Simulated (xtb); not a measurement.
Input for xtb:
```
$ xtb mol.xyz --gfn 2 --chrg -1 --opt vtight --json

# file mol.xyz
3

S      1.46081544    -0.29061307    -0.01619115
S     -0.35825655     0.65808765     0.02324505
H     -1.17133662    -0.35427295     0.03141661
```

Task: What does this run give for the total energy at the end of the optimisation, HOMO-LUMO gap?

Result: 
The total energy at the end of the optimisation is -7.2350 Eh and the HOMO-LUMO gap is 2.43 eV.
